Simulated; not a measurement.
Values are calculated unless marked as measured or tabulated.
At, 85 electrons, occupied as [Xe] 4f14 5d10 6s1 6p6 (not the ground configuration). Level of theory: scalar-relativistic Kohn-Sham, BLYP, spin-polarised, spherical densities, finite nucleus; open shells are filled with parallel spins first (spin-orbit coupling, left out, can overturn this in heavy ions); Fermi nuclear charge, rms radius 5.5391 fm (a radial shooting solver on a logarithmic mesh with Libxc functionals).

X-ray form factor f0, the Fourier transform of the density (f0(0) = 85):

| sin(theta)/lambda (1/angstrom) | f0 (electrons) |
|---|---|
| 0.05 | 83.621 |
| 0.1 | 80.129 |
| 0.15 | 75.775 |
| 0.2 | 71.435 |
| 0.25 | 67.410 |
| 0.3 | 63.703 |
| 0.4 | 56.996 |
| 0.5 | 51.077 |
| 0.6 | 45.961 |
| 0.8 | 37.911 |
| 1 | 31.815 |
| 1.25 | 25.781 |
| 1.5 | 21.205 |
| 2 | 15.840 |

Cost: the calculation behind this took 0.33 s on one thread (processor not recorded).
